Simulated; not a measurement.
Consider the cleavage of the Si–Si bond: `C[Si](F)([SiH3])S` + `BO` → `BO[Si](C)(F)S` + SiH₄.

Program: an electronic-structure code. Geometries: PBE0-D4/def2-TZVP. ΔE: electronic, gas phase. CCSD(T)/CBS is the MP2 limit (def2-TZVPP, def2-QZVPP) plus CCSD(T) − MP2 in def2-TZVPP, frozen cores. This one scheme is used for every species. DFT in def2-TZVPP. B3LYP here is the variant with VWN-RPA as its local correlation; programs differ in this. Each species was taken in one conformer, which may not be the lowest.

```tsv
level	ΔE (eV)
B3LYP-D4	-1.11
ωB97X-V	-1.10
B2PLYP	-1.16
SCS-MP2/def2-TZVPP	-1.23
CCSD(T)/def2-TZVPP	-1.15
MP2/def2-QZVPP	-1.19
HF/CBS(def2)	-1.43
MP2/CBS(def2)	-1.17
```

(1) What does CCSD(T)/CBS give? (Estimate.)

Largest T1 diagnostic among the species: 0.014.

Results:

(1) The program gave: -1.13 eV. The listed levels differ from it by 0.02, 0.03, -0.03, -0.10, -0.02, -0.06, -0.30, -0.04 eV.

From PBE to PBE0 (25 % exact exchange), in def2-TZVPP and without D4, ΔE moves by −0.11 eV. In def2-TZVPP, CCSD(T) changes the Hartree–Fock value by +0.26 eV (the triples alone add +0.04 eV) and MP2 changes it by +0.22 eV.

CCSD(T)/CBS has its own doubt, a few kJ/mol and more with outer-core shells, so smaller differences from it don't rank the levels.

Wall-clock times of runs on species here (5 to 12 atoms): PBE0-D4/def2-TZVPP single point (4 runs), 0.45 to 3.8 s each on 2 to 4 threads, plus one NVIDIA H100 GPU for one of the runs; CCSD(T)/def2-QZVPP single point (2 runs), 12 to 37 s each on 2 threads. They ran on AMD EPYC 7R13 or Arm Neoverse V2 (where recorded). Some hosts and some GPUs were shared with other jobs. The program was a development build.
